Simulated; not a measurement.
Question: Cf+, 97 electrons, occupied as [Rn] 5f10 7s1. Calculated with a radial shooting solver on a logarithmic mesh with Libxc functionals: Dirac Kohn-Sham, PBE, spin-unpolarised, spherical densities, point nucleus; open shells fill j = l - 1/2 first. Some entries of the table are withheld. Estimate them.

orbital,occ.,eigenvalue (hartree),r(max) (bohr)
1s1/2,2,-4978.056,(1)
2s1/2,2,-952.8080,(2)
2p1/2,2,-920.0862,0.03074
2p3/2,4,-726.2936,0.04050
3s1/2,2,-245.3980,0.1244
3p1/2,2,-230.6195,0.1147
3p3/2,4,-185.2199,0.1340
3d3/2,4,-162.6133,0.1025
3d5/2,6,-153.7723,0.1075
4s1/2,2,-64.90700,0.2761
4p1/2,2,-58.14420,0.2716
4p3/2,4,-45.93445,0.3081
4d3/2,4,-35.42348,0.2949
4d5/2,6,-33.23611,0.3050
4f5/2,6,-19.38905,(3)
4f7/2,8,-18.78964,(4)
5s1/2,2,-14.93931,0.5642
5p1/2,2,-12.19735,0.5772
5p3/2,4,-9.09779,0.6505
5d3/2,4,-5.12913,0.6917
5d5/2,6,-4.66965,0.7149
6s1/2,2,-2.29626,1.189
6p1/2,2,-1.49498,1.293
6p3/2,4,-1.02094,1.509
5f5/2,6,-0.41347,0.8645
5f7/2,4,-0.35436,0.8830
7s1/2,1,-0.34372,3.113

Answer: 
(1) 1s1/2 r(max) (bohr): 0.007182
(2) 2s1/2 r(max) (bohr): 0.04389
(3) 4f5/2 r(max) (bohr): 0.2557
(4) 4f7/2 r(max) (bohr): 0.2600

The run behind this took 0.29 s (wall time) on one thread (processor not recorded).
